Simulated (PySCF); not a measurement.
Isomers of C4H12FNSi3, mass 177.026 u with the commonest isotopes. Computed with PBE0/pcSseg-1 in PySCF (dipole) on a GFN2-xTB geometry, gas phase. One conformer each, none proved a minimum here; rigid rotors.

Task: Order these by rotational constant C, smallest first.
A. `[CH3:1][N:2]([CH2:3][SiH3:4])[Si@H:5]([F:6])[C:7]#[C:8][SiH3:9]` with C1–N2–C3–Si4 66°, C1–N2–Si5–F6 165°
B. `[SiH3]N1[SiH2]C2(CC(F)C2)[SiH2]1`
C. `[CH:1]#[C:2][Si@@H:3]([F:4])[NH:5][SiH2:6][SiH2:7][CH2:8][CH3:9]` with C2–Si3–N5–Si6 -168°, Si3–N5–Si6–Si7 41°, N5–Si6–Si7–C8 62°, Si6–Si7–C8–C9 173°
D. `[F:1][C@@H:2]1[CH:3]=[CH:4][CH2:5][Si@@H:6]1[N:7]([SiH3:8])[SiH3:9]` with C5–Si6–N7–Si8 55°, F1–C2–C3–C4 -132°, C3–C4–C5–Si6 7°, C4–C5–Si6–N7 110°, F1–C2–Si6–C5 131°
E. `[CH3:1][C@@H:2]([C:3]#[N:4])[CH2:5][SiH2:6][SiH2:7][SiH2:8][F:9]` with C1–C2–C5–Si6 173°, C2–C5–Si6–Si7 173°, C5–Si6–Si7–Si8 -170°, Si6–Si7–Si8–F9 -30°

Result: E (309.2 MHz), A (325.8 MHz), C (427.6 MHz), B (457.5 MHz), D (583.8 MHz).

Task: Order these by out-of-plane moment Σ m c² = (Ia + Ib − Ic)/2, smallest first.
A. `FC1CC2(C1)[SiH2]N([SiH3])[SiH2]2`
B. `[CH3:1][C@@H:2]([C:3]#[N:4])[CH2:5][SiH2:6][SiH2:7][SiH2:8][F:9]` with C1–C2–C5–Si6 173°, C2–C5–Si6–Si7 173°, C5–Si6–Si7–Si8 -170°, Si6–Si7–Si8–F9 -30°
C. `[CH3:1][N:2]([CH2:3][SiH3:4])[Si@H:5]([F:6])[C:7]#[C:8][SiH3:9]` with C1–N2–C3–Si4 66°, C1–N2–Si5–F6 165°
D. `[CH:1]#[C:2][Si@@H:3]([F:4])[NH:5][SiH2:6][SiH2:7][CH2:8][CH3:9]` with C2–Si3–N5–Si6 -168°, Si3–N5–Si6–Si7 41°, N5–Si6–Si7–C8 62°, Si6–Si7–C8–C9 173°
E. `[F:1][C@@H:2]1[CH:3]=[CH:4][CH2:5][Si@@H:6]1[N:7]([SiH3:8])[SiH3:9]` with C5–Si6–N7–Si8 55°, F1–C2–C3–C4 -132°, C3–C4–C5–Si6 7°, C4–C5–Si6–N7 110°, F1–C2–Si6–C5 131°

Result: C (38.82 u·Å²), A (48.31 u·Å²), E (54.13 u·Å²), B (64.33 u·Å²), D (74.94 u·Å²).

Task: Order these by dipole moment, largest first.
A. `C1C(CC12[SiH2]N([SiH2]2)[SiH3])F`
B. `[F:1][C@@H:2]1[CH:3]=[CH:4][CH2:5][Si@@H:6]1[N:7]([SiH3:8])[SiH3:9]` with C5–Si6–N7–Si8 55°, F1–C2–C3–C4 -132°, C3–C4–C5–Si6 7°, C4–C5–Si6–N7 110°, F1–C2–Si6–C5 131°
C. `[CH3:1][C@@H:2]([C:3]#[N:4])[CH2:5][SiH2:6][SiH2:7][SiH2:8][F:9]` with C1–C2–C5–Si6 173°, C2–C5–Si6–Si7 173°, C5–Si6–Si7–Si8 -170°, Si6–Si7–Si8–F9 -30°
D. `[CH:1]#[C:2][Si@@H:3]([F:4])[NH:5][SiH2:6][SiH2:7][CH2:8][CH3:9]` with C2–Si3–N5–Si6 -168°, Si3–N5–Si6–Si7 41°, N5–Si6–Si7–C8 62°, Si6–Si7–C8–C9 173°

Result: C (4.45 D), D (2.11 D), B (1.76 D), A (1.12 D).

```json
{"SMILES": "C[C@@H](C#N)C[SiH2][SiH2][SiH2]F", "point group": "C1", "Ia (u·Å²)": "228.12", "Ib (u·Å²)": "1534.83", "Ic (u·Å²)": "1634.30", "κ": "-0.98", "μa (D)": "0.23", "μb (D)": "4.42", "μc (D)": "0.48"}
{"SMILES": "FC1CC2(C1)[SiH2]N([SiH3])[SiH2]2", "point group": "near Cs", "Ia (u·Å²)": "179.47", "Ib (u·Å²)": "1021.91", "Ic (u·Å²)": "1104.76", "κ": "-0.97", "μa (D)": "0.93", "μb (D)": "0.61", "μc (D)": "0.00"}
{"SMILES": "F[C@@H]1C=CC[Si@@H]1N([SiH3])[SiH3]", "point group": "C1", "Ia (u·Å²)": "361.28", "Ib (u·Å²)": "612.57", "Ic (u·Å²)": "865.60", "κ": "-0.41", "μa (D)": "0.32", "μb (D)": "1.72", "μc (D)": "0.13"}
{"SMILES": "C#C[Si@@H](F)N[SiH2][SiH2]CC", "point group": "C1", "Ia (u·Å²)": "343.88", "Ib (u·Å²)": "987.90", "Ic (u·Å²)": "1181.91", "κ": "-0.84", "μa (D)": "1.47", "μb (D)": "0.63", "μc (D)": "1.37"}
{"SMILES": "CN(C[SiH3])[Si@H](F)C#C[SiH3]", "point group": "C1", "Ia (u·Å²)": "227.09", "Ib (u·Å²)": "1401.90", "Ic (u·Å²)": "1551.35", "κ": "-0.96", "μa (D)": "0.45", "μb (D)": "2.08", "μc (D)": "0.18"}
```

Timing: 5 timed runs behind this (PBE0/pcSseg-1 NMR shielding; inputs of 21 atoms) took 61 s to 4.4 min of wall time each (median 2 min), on one thread of various Arm Neoverse and Intel Xeon processors. The hosts were shared, so the times are rough.
